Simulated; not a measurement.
A nudged elastic band was laid between two geometries of BCl₂H₆NSi (11 atoms, charge 0, multiplicity 1).

Computed with RKS revPBE-D4/6-31G* in the program.

```yaml
movable_images: 9
climbing_image: yes
spring: 5.0 eV/Å²
optimiser: quadratic models (default)
start_path: through a guess of the saddle point
force_threshold: 0.05 eV/Å
iteration_limit: 60
end_points: relaxed
```

Image 0:

```xyz
11
Properties=species:S:1:pos:R:3
B 0.017 -0.282 0.249
Cl -0.118 1.075 1.517
H 1.164 -0.551 -0.026
Cl -1.036 -0.018 -1.257
N -0.629 -1.595 1.002
H -0.819 -2.306 0.279
Si 0.487 -2.275 2.320
H 1.067 -3.511 1.715
H 1.517 -1.263 2.652
H -0.385 -2.612 3.487
H -1.548 -1.311 1.376
```

Image 10:

```xyz
11
Properties=species:S:1:pos:R:3
B 0.274 -0.847 -0.242
Cl -1.654 0.866 2.563
H 1.386 -0.412 -0.126
Cl -0.661 -0.449 -1.701
N -0.315 -1.645 0.780
H -1.242 -2.033 0.571
Si 0.582 -2.379 2.148
H 0.969 -3.789 1.820
H 1.794 -1.537 2.362
H -0.307 -2.380 3.350
H -1.108 -0.047 1.789
```

(1) What changes between the two ends?

(2) Give the energies along the band, and the barrier.

(3) What is the geometry of the highest image?

(4) What are the harmonic wavenumbers there?

## Answers

(1) Bonds broken: B1–Cl2, N5–H11. Bonds formed: Cl2–H11. BCl2H6NSi becomes BClH5NSi + ClH.

(2) The run converged. The highest image is number 6 of 0 to 10, 28.6 kcal/mol above the first end and 14.1 kcal/mol above the last; the last end lies 14.5 kcal/mol above the first. A vibrational analysis at the climbing image gives one clearly imaginary mode, 959i cm⁻¹: a first-order saddle point. The orbitals stay closed-shell, which can raise the energy where a bond breaks towards radicals; this wasn't checked here.

```
image  path coordinate (Å)  energy (kcal/mol)  B1–Cl2 (Å)  N5–H11 (Å)  Cl2–H11 (Å)
    0                 0.00                0.0        1.86        1.03         2.79
    1                 0.54               -0.1        1.86        1.03         2.76
    2                 1.09               -0.1        1.86        1.03         2.70
    3                 1.63                0.5        1.86        1.03         2.62
    4                 2.18                1.8        1.88        1.03         2.43
    5                 2.72               12.7        2.08        1.07         1.94
    6                 3.27               28.6        2.57        1.31         1.58
    7                 3.94               17.5        3.13        1.88         1.33
    8                 4.60               15.1        3.59        2.05         1.31
    9                 5.27               14.6        3.79        2.05         1.31
   10                 5.94               14.5        3.81        2.05         1.32
```

(3) 
```xyz
11
Properties=species:S:1:pos:R:3
B 0.052 -0.673 0.003
Cl -0.834 1.247 1.458
H 1.201 -0.353 0.075
Cl -0.800 -0.652 -1.543
N -0.558 -1.483 1.131
H -1.439 -1.946 0.872
Si 0.541 -2.441 2.211
H 1.308 -3.441 1.404
H 1.453 -1.460 2.860
H -0.338 -3.132 3.203
H -0.870 -0.318 1.640
```

(4) 959i, 78, 93, 106, 165, 273, 323, 415, 594, 635, 699, 775, 813, 838, 897, 911, 922, 1028, 1089, 1205, 1258, 1332, 2206, 2225, 2255, 2679, 3427 cm⁻¹.

The run took 9.7 min on 2 threads of Arm Neoverse V1 (shared host), peak memory 0.15 GiB.
